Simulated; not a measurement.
Reactions of CH7BN2Si, SMILES `BN[SiH]1CN1`.

Isolated molecules relaxed with PBE0-D4/def2-TZVP; ΔE leaves out vibrations. CBS: MP2 limit from def2 TZ/QZ plus the TZ coupled-cluster correction, frozen cores. This one scheme is used for every species. DFT in def2-TZVPP. For As, Ge outer-core shells are correlated without core-valence functions, which leaves a few kJ/mol of doubt a bond. Scalar relativity is left out up to krypton. Each species was taken in one conformer, which may not be the lowest.

```
                                                         reaction  PBE-D4 (kJ/mol)  MP2/CBS(def2) (kJ/mol)  HF/CBS(def2) (kJ/mol)  PBE0-D4 (kJ/mol)  CCSD(T)/CBS(def2) (kJ/mol)
                    `BN[SiH]1CN1` + `NCS` → `BNCS` + `N[SiH]1CN1`              -23                     -22                    -17               -22                         -21
                  `BN[SiH]1CN1` + GeH₄ → `[GeH3][SiH]1CN1` + `BN`               19                      39                     59                26                          36
  `BN[SiH]1CN1` + `O[CH2][GeH3]` → `BO[CH2][GeH3]` + `N[SiH]1CN1`              -12                     -14                    -17               -11                         -13
              `BN[SiH]1CN1` + `N=CCl` → `B/N=C\Cl` + `N[SiH]1CN1`                4                      17                     26                10                          21
     `BN[SiH]1CN1` + `[NH2][GeH3]` → `B[NH][GeH3]` + `N[SiH]1CN1`              -10                     -12                    -10               -10                         -11
`BN[SiH]1CN1` + `N[SiH2][SiH3]` → `N[SiH]1CN1` + `BN[SiH2][SiH3]`               -3                      -4                     -3                -3                          -3
  `BN[SiH]1CN1` + `S[CH2][GeH3]` → `BS[CH2][GeH3]` + `N[SiH]1CN1`               23                      26                     42                26                          29
 `BN[SiH]1CN1` + `[SiH3]C[AsH2]` → `B[AsH]C[SiH3]` + `N[SiH]1CN1`              111                     109                    123               111                         111
```

Largest T1 diagnostic: 0.014, for `B/N=C\Cl`.

Wall-clock times of runs on species here (5 to 12 atoms): PBE-D4/def2-TZVPP single point (19 runs), 0.7 to 6 s each on 2 to 4 threads; PBE0-D4/def2-TZVPP single point (19 runs), 0.65 to 7.5 s each on 2 to 4 threads; PBE0-D4/def2-TZVP relaxation (19 runs), 2.5 s to 2.7 min each on 2 to 4 threads; PBE0-D4/def2-TZVP vibrational analysis (13 runs), 9 s to 3.5 min each on 2 to 4 threads; CCSD(T)/def2-TZVPP single point (19 runs), 2.1 s to 3 min each on 2 to 4 threads, plus one NVIDIA H100 GPU for one of the runs. They ran on various AMD EPYC, Arm Neoverse and Intel Xeon processors (where recorded). Some hosts and some GPUs were shared, so the times are rough. The program was a development build.
